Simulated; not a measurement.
Results of a calculation; reference values are marked as such.
Q: The meitnerium ion Mt4+, [Rn] 5f14 6d5. Code: a radial shooting solver on a logarithmic mesh with Libxc functionals. Model: non-relativistic Kohn-Sham, PBE, spin-polarised, spherical densities, point nucleus. Every spin shell is full or empty, so the densities are truly spherical. Functionals are evaluated on that one density, not self-consistently. Rank these exchange functionals by their error against the exact value of the orbitals, and give that value: LDA, B88, PBEsol, PW86, OPTX, revTPSS, r2SCAN, Tao-Mo, MVS.

A: Exact: -568.731 hartree. From best to worst, with 100 (|E| - |E exact|)/|E exact| (equal figures are ties): MVS +0.02, B88 +0.02, r2SCAN -0.27, PW86 -0.51, Tao-Mo -0.85, revTPSS -0.90, PBEsol -1.61, OPTX +2.23, LDA -3.33.

Cost: the run behind this needed 0.54 s on one thread (processor not recorded).
